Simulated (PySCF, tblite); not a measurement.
Isomers of C7H10O4. Level: GFN2-xTB in tblite, geometry and Hessian alike; calculated harmonic values, unscaled, isolated species. Against measured fundamentals such values can be off by several per cent, at times by over 20. One conformer each.

Electronic energies: PBE0/pcSseg-1 single points on the GFN2-xTB geometries (PySCF, gas phase).

```json
{"SMILES": "CC(C)[C@H]1COC(=O)C(=O)O1", "electronic energy, lowest = 0 (kJ/mol)": "12.9"}
{"SMILES": "C=CCOC(=O)[C@@H](C)OC=O", "electronic energy, lowest = 0 (kJ/mol)": "66.8"}
{"SMILES": "CC[C@@H]1OC(=O)C(=O)O[C@H]1C", "electronic energy, lowest = 0 (kJ/mol)": "0.0"}
{"SMILES": "CCOC(=O)C(=O)OC1CC1", "electronic energy, lowest = 0 (kJ/mol)": "86.3"}
```

Task: How do GFN2-xTB zero-point energies change the relative energies?

Result: 
```
                      SMILES  ZPE (kJ/mol)  of it from modes above 1550 cm⁻¹  electronic (kJ/mol)  with ZPE, lowest = 0 (kJ/mol)  lowest mode (cm⁻¹)  rings
CC[C@@H]1OC(=O)C(=O)O[C@H]1C         432.7                             201.7                  0.0                            0.0                  66      1
   CC(C)[C@H]1COC(=O)C(=O)O1         433.2                             201.2                 12.9                           13.4                  53      1
     C=CCOC(=O)[C@@H](C)OC=O         421.5                             211.6                 66.8                           55.6                   6      0
         CCOC(=O)C(=O)OC1CC1         427.1                             204.1                 86.3                           80.7                   3      1
```

The zero-point energies span 11.7 kJ/mol, from `C=CCOC(=O)[C@@H](C)OC=O` to `CC(C)[C@H]1COC(=O)C(=O)O1`. The order is unchanged.

Task: And how do the electronic energies of GFN2-xTB itself compare?

Result: `CC[C@@H]1OC(=O)C(=O)O[C@H]1C` 0.0; `CC(C)[C@H]1COC(=O)C(=O)O1` 14.6; `C=CCOC(=O)[C@@H](C)OC=O` 93.4; `CCOC(=O)C(=O)OC1CC1` 79.8 kJ/mol, lowest = 0. Against the energies above, taken from the same isomer `CC[C@@H]1OC(=O)C(=O)O[C@H]1C`, the largest difference is 26.6 kJ/mol.

Wall time of the runs with 21 atoms in the input, where recorded: PBE0/pcSseg-1 NMR shielding in PySCF (4 runs), 57 s to 3.2 min each. They ran on one thread of various Arm Neoverse and Intel Xeon processors (where recorded). The times give a sense of scale. Some hosts were shared with other jobs.
